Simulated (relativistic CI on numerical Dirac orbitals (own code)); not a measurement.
## Sg48+: what numerical and physical settings do to a radial Dirac CI calculation

Reference input:

```
atom Sg  Z=106  charge=48  electrons=58
nucleus A=269  rms_radius_fm=5.9666
hamiltonian dirac-coulomb  breit=on  qed=on  c_scale=1
orbitals kli  potential=per-configuration
slater_scale 1
correlation none
mixing on
grid step=0.0125 r_max=3
scf mixing=0.4 start=green max_iterations=150 tolerance=2e-08 node_fill=0.05
configurations
  [Kr] 4d10 4f12
  [Kr] 4d9 4f13
end
```

Computed lowest total energy -39230.98580 Ha, first excitation 17025.9 cm⁻¹, 20 SCF steps. Runs with settings changed; * marks those that are bad on purpose:

```csv
Changed,Outcome,Lowest level,ΔE (Ha),First excitation (cm⁻¹),SCF steps,Message
SCF tolerance 1e-05,converged,4d10.4f12 3H_6,-3.71e-06,17025.9,16,
nuclear radius 6.5633 fm,converged,4d10.4f12 3H_6,10,17026.1,20,
"Slater scale 0.5, iteration limit 20, QED terms off",converged,4d10.4f12 3H_6,-45.9,8800.2,20,
configuration list: no such shell *,refused,,,,0,configuration [Kr] 4d9 2d13: a shell holds more than 4l+2 electrons
nuclear radius 59.6664 fm *,converged,4d10.4f12 3H_6,1100,17038.6,20,
```
